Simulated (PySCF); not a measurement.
PySCF input (BP86/def2-TZVPD):

```python
from pyscf import gto, scf, dft

mol = gto.M(
    atom='''
    Si   -0.24911664   -0.34554293    0.47556201
    H    -1.03104073   -1.22405466   -0.56426854
    F     0.50207486    0.67351730   -0.67706661
    ''',
    basis='def2-tzvpd',
    charge=-1,
    spin=1,
    verbose=4,
)

mf = dft.UKS(mol, xc='bp86').density_fit(auxbasis='def2-universal-jkfit')
mf.grids.level = 3
mf.conv_tol = 1e-9
mf.max_cycle = 100
mf.max_memory = 1500
mf.kernel()
if not mf.converged:
    mf = mf.newton()
    mf.kernel(mf.make_rdm1())
for _ in range(2):
    mo, _, stable, _ = mf.stability(return_status=True)
    if stable:
        break
    mf.kernel(mf.make_rdm1(mo, mf.mo_occ))
mf.analyze()
```

End of the output:

```
Extra cycle  E= -390.043240436394  delta_E= 5.39e-11  |g|= 1.83e-05  |ddm|= 3.51e-05
converged SCF energy = -390.043240436394  <S^2> = 0.75615352  2S+1 = 2.0061441
uhf_internal: lowest eigs of H = [0.13070415 0.15130356 0.18833198]
<class 'pyscf.df.df_jk.DFUKS'> wavefunction is stable in the internal stability analysis
**** SCF Summaries ****
Total Energy =                        -390.043240436394285
Nuclear Repulsion Energy =              45.613332961074505
One-electron Energy =                 -637.998868215170205
Two-electron Energy =                  202.342294817701429
Two-electron Coulomb Energy =          234.272963465320117
DFT Exchange-Correlation Energy =      -31.930668647618699
HOMO-LUMO gap [eV] =                     1.259919948758305
**** MO energy ****
                             alpha | beta                alpha | beta
MO #1   energy= -65.2342148156365  | -65.2321341088348  occ= 1 | 1
MO #2   energy= -24.0382211595733  | -24.0364793717008  occ= 1 | 1
MO #3   energy= -4.83457082843282  | -4.83231972304896  occ= 1 | 1
MO #4   energy= -3.2468571936848   | -3.24540198324266  occ= 1 | 1
MO #5   energy= -3.24669332943056  | -3.24053974524196  occ= 1 | 1
MO #6   energy= -3.24175154867439  | -3.24031127729429  occ= 1 | 1
MO #7   energy= -0.840181784634552 | -0.837140243580542 occ= 1 | 1
MO #8   energy= -0.246466855605696 | -0.238080666189255 occ= 1 | 1
MO #9   energy= -0.154912544147679 | -0.152108541844034 occ= 1 | 1
MO #10  energy= -0.149248530968922 | -0.141290121314505 occ= 1 | 1
MO #11  energy= -0.125778601423941 | -0.117997425396623 occ= 1 | 1
MO #12  energy= 0.00613562271019674 | 0.0157841863536063 occ= 1 | 1
MO #13  energy= 0.0765046837424919 | 0.122805888239473  occ= 1 | 0
MO #14  energy= 0.150168295225835  | 0.155494074197277  occ= 0 | 0
MO #15  energy= 0.164364116713622  | 0.17232144592406   occ= 0 | 0
MO #16  energy= 0.202212301541533  | 0.206548802693047  occ= 0 | 0
MO #17  energy= 0.217568793407499  | 0.233362630153228  occ= 0 | 0
MO #18  energy= 0.226128801674043  | 0.236576608798129  occ= 0 | 0
MO #19  energy= 0.234945611646323  | 0.240984273594409  occ= 0 | 0
MO #20  energy= 0.249136795274489  | 0.255668232408673  occ= 0 | 0
MO #21  energy= 0.25429179583056   | 0.262348520695108  occ= 0 | 0
MO #22  energy= 0.260116005813067  | 0.272560469789578  occ= 0 | 0
MO #23  energy= 0.291377698650769  | 0.297053580519659  occ= 0 | 0
MO #24  energy= 0.319208035144596  | 0.325843154894577  occ= 0 | 0
MO #25  energy= 0.328265832587644  | 0.334760044034424  occ= 0 | 0
MO #26  energy= 0.388929787550883  | 0.400594295239109  occ= 0 | 0
MO #27  energy= 0.400246807792357  | 0.404721607230502  occ= 0 | 0
MO #28  energy= 0.409684189111535  | 0.440912776202431  occ= 0 | 0
MO #29  energy= 0.432520865269954  | 0.443481469797826  occ= 0 | 0
MO #30  energy= 0.439771428200143  | 0.444851694660683  occ= 0 | 0
MO #31  energy= 0.492821072926937  | 0.509370169817028  occ= 0 | 0
MO #32  energy= 0.498002289829833  | 0.52303412246751   occ= 0 | 0
MO #33  energy= 0.514256107670736  | 0.541256354214161  occ= 0 | 0
MO #34  energy= 0.525413976041356  | 0.544500196902837  occ= 0 | 0
MO #35  energy= 0.544090050365704  | 0.549851701587363  occ= 0 | 0
MO #36  energy= 0.619782859603062  | 0.630527558150981  occ= 0 | 0
MO #37  energy= 0.667327509421611  | 0.675763813640127  occ= 0 | 0
MO #38  energy= 0.678482052921387  | 0.682031103441401  occ= 0 | 0
MO #39  energy= 0.705223098454048  | 0.708920201557748  occ= 0 | 0
MO #40  energy= 0.767730529934686  | 0.770900953880276  occ= 0 | 0
MO #41  energy= 0.773090577137647  | 0.775966017622891  occ= 0 | 0
MO #42  energy= 0.788769798191869  | 0.79362172417885   occ= 0 | 0
MO #43  energy= 0.840466431905264  | 0.847535875083733  occ= 0 | 0
MO #44  energy= 0.968204738484285  | 0.981731729646006  occ= 0 | 0
MO #45  energy= 1.00419039759347   | 1.0113112661759    occ= 0 | 0
MO #46  energy= 1.15156001621999   | 1.15899785403603   occ= 0 | 0
MO #47  energy= 1.17761167588531   | 1.20820739153077   occ= 0 | 0
MO #48  energy= 1.20851311676714   | 1.21271294660932   occ= 0 | 0
MO #49  energy= 1.22035534410756   | 1.23354872385296   occ= 0 | 0
MO #50  energy= 1.22290663732094   | 1.24236469645235   occ= 0 | 0
MO #51  energy= 1.23335244656671   | 1.25717221233312   occ= 0 | 0
MO #52  energy= 1.24725715222812   | 1.25890525093431   occ= 0 | 0
MO #53  energy= 1.26907451001516   | 1.28194315531712   occ= 0 | 0
MO #54  energy= 1.28129256216524   | 1.3052406392396    occ= 0 | 0
MO #55  energy= 1.30724085469008   | 1.32779025765315   occ= 0 | 0
MO #56  energy= 1.3201141444195    | 1.35219269262054   occ= 0 | 0
MO #57  energy= 1.36976466036905   | 1.41125393876151   occ= 0 | 0
MO #58  energy= 1.54281317368768   | 1.54336486091623   occ= 0 | 0
MO #59  energy= 1.5495785282267    | 1.55926962322852   occ= 0 | 0
MO #60  energy= 1.6009829048408    | 1.62647466833245   occ= 0 | 0
MO #61  energy= 1.667136389827     | 1.6724000796745    occ= 0 | 0
MO #62  energy= 1.8072084834167    | 1.81310227849519   occ= 0 | 0
MO #63  energy= 2.02277120165995   | 2.03344155878143   occ= 0 | 0
MO #64  energy= 2.1010996228722    | 2.10151653964918   occ= 0 | 0
MO #65  energy= 2.37554712977373   | 2.37805708992002   occ= 0 | 0
MO #66  energy= 2.3933412719782    | 2.39522806368264   occ= 0 | 0
MO #67  energy= 2.48564339364321   | 2.48696105430844   occ= 0 | 0
MO #68  energy= 2.53340055230735   | 2.54115930419479   occ= 0 | 0
MO #69  energy= 2.61425658035731   | 2.61650782297703   occ= 0 | 0
MO #70  energy= 2.76603239908138   | 2.76768578017719   occ= 0 | 0
MO #71  energy= 2.9563613492506    | 2.95741183752102   occ= 0 | 0
MO #72  energy= 3.42358785571407   | 3.43029052675906   occ= 0 | 0
MO #73  energy= 3.45614276387256   | 3.45733574766171   occ= 0 | 0
MO #74  energy= 3.83412253754036   | 3.83656235184689   occ= 0 | 0
MO #75  energy= 4.22118559576007   | 4.22452560968848   occ= 0 | 0
MO #76  energy= 6.14957465709549   | 6.17135475069229   occ= 0 | 0
MO #77  energy= 6.29687744076324   | 6.30041027628277   occ= 0 | 0
MO #78  energy= 6.30576481604803   | 6.30991078705656   occ= 0 | 0
MO #79  energy= 6.95919486898867   | 6.96343797571695   occ= 0 | 0
MO #80  energy= 6.95975163174119   | 6.96401339432795   occ= 0 | 0
MO #81  energy= 6.9658293596688    | 6.96868191190601   occ= 0 | 0
MO #82  energy= 6.97178561591286   | 6.9747332484812    occ= 0 | 0
MO #83  energy= 7.04266237542365   | 7.0465181746411    occ= 0 | 0
MO #84  energy= 7.05145172051725   | 7.05185494197793   occ= 0 | 0
MO #85  energy= 7.18996799782386   | 7.19237541225475   occ= 0 | 0
MO #86  energy= 8.50580832403216   | 8.51225981479477   occ= 0 | 0
MO #87  energy= 8.52242441869649   | 8.52874799226866   occ= 0 | 0
MO #88  energy= 8.59904248588935   | 8.60593380587214   occ= 0 | 0
MO #89  energy= 8.61595339878003   | 8.61689447356005   occ= 0 | 0
MO #90  energy= 8.74115972631223   | 8.744272183091     occ= 0 | 0
MO #91  energy= 10.6897738363307   | 10.6962986299272   occ= 0 | 0
MO #92  energy= 56.7450570297401   | 56.7472395911333   occ= 0 | 0

To work with the spin densities directly, `use mulliken_meta_spin()` only printing them here.

 ** Mulliken spin pop alpha/beta on meta-lowdin orthogonal AOs **
 ** Mulliken Spin Density (per AO)  **
spin_pop of  0 Si 1s       -0.00000
spin_pop of  0 Si 2s       -0.00000
spin_pop of  0 Si 3s        0.02493
spin_pop of  0 Si 4s        0.00040
spin_pop of  0 Si 5s       -0.00044
spin_pop of  0 Si 6s       -0.00014
spin_pop of  0 Si 2px       0.00001
[...]
```
